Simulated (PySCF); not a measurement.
Finite-field polarisability of Te+ (tellurium, charge +1)

[Kr] 4d10 5s2 5p3, high-spin 4S determinant. Calculation: PySCF 2.14, in aug-cc-pVTZ-DK3 (8s7p5d2f, 68 functions); the spin-free X2C one-electron Hamiltonian (Gaussian nucleus). Frozen: [Kr] 4d10. Energy changes in a uniform field (μhartree):

```
axis  F (au)        HF       MP2      CCSD   CCSD(T)
   x   0.003  -100.666   -99.993  -100.067  -100.101
   x   0.006  -402.772  -400.083  -400.378  -400.516
```

Question: Derive α along x at CCSD(T) from the two fields.

Answer: With ΔE = −αF²/2 − γF⁴/24, α = −(16 ΔE(F) − ΔE(2F))/(6F²) = 22.24 bohr³.

Question: And the mean polarisability at each level?

Answer: HF 22.37, MP2 22.22, CCSD 22.24, CCSD(T) 22.24 bohr³.
